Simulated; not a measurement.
Reactions of C$_{2}$H$_{4}$ClGa, SMILES `C=[CH][GaH][Cl]`.

Program: an electronic-structure code. Geometries: PBE0-D4/def2-TZVP. ΔE: electronic, gas phase. CCSD(T)/CBS adds triple-zeta CCSD(T) − MP2 to the extrapolated MP2 energy (def2 sets, frozen cores). This one scheme is used for every species. Functionals use def2-TZVPP. For Br, Ga outer-core shells are correlated without core-valence functions, which leaves a few kJ/mol of doubt a bond. Scalar relativity is left out up to krypton. Each species was taken in one conformer, which may not be the lowest.

```json
{"reaction": "`C=[CH][GaH][Cl]` + `N=C=O` → `O=C=[N][GaH][Cl]` + `C=C`", "CCSD/CBS(def2) (kcal/mol)": "-19.9", "r2SCAN-D4 (kcal/mol)": "-19.1", "PBE-D4 (kcal/mol)": "-17.1", "HF/CBS(def2) (kcal/mol)": "-24.8", "CCSD(T)/CBS(def2) (kcal/mol)": "-19.3"}
{"reaction": "`C=[CH][GaH][Cl]` + `N[Si](N)(O)Br` → `[Cl][GaH][Br]` + `C=C[Si](N)(N)O`", "CCSD/CBS(def2) (kcal/mol)": "-4.4", "r2SCAN-D4 (kcal/mol)": "-5.3", "PBE-D4 (kcal/mol)": "-5.0", "HF/CBS(def2) (kcal/mol)": "-7.1", "CCSD(T)/CBS(def2) (kcal/mol)": "-4.3"}
{"reaction": "`C=[CH][GaH][Cl]` + `C=N` → `C=CN=C` + `[Cl][GaH2]`", "CCSD/CBS(def2) (kcal/mol)": "8.6", "r2SCAN-D4 (kcal/mol)": "4.4", "PBE-D4 (kcal/mol)": "4.0", "HF/CBS(def2) (kcal/mol)": "6.1", "CCSD(T)/CBS(def2) (kcal/mol)": "8.3"}
{"reaction": "`C=[CH][GaH][Cl]` + `[SiH3]CC[SiH3]` → `[SiH3][CH2][GaH][Cl]` + `C=CC[SiH3]`", "CCSD/CBS(def2) (kcal/mol)": "-7.1", "r2SCAN-D4 (kcal/mol)": "-7.9", "PBE-D4 (kcal/mol)": "-7.5", "HF/CBS(def2) (kcal/mol)": "-5.9", "CCSD(T)/CBS(def2) (kcal/mol)": "-7.1"}
```

Largest T1 diagnostic: 0.018, for `N=C=O`.

Wall-clock times of runs on species here (4 to 14 atoms): PBE0-D4/def2-TZVPP single point (13 runs), 0.5 to 4.9 s each on 2 to 4 threads, plus one NVIDIA H100 GPU for one of the runs; PBE0-D4/def2-TZVP vibrational analysis (11 runs), 6 s to 4.6 min each on 2 to 4 threads. They ran on various AMD EPYC, Arm Neoverse and Intel Xeon processors (where recorded). Some hosts and some GPUs were shared, and the program was a development build.
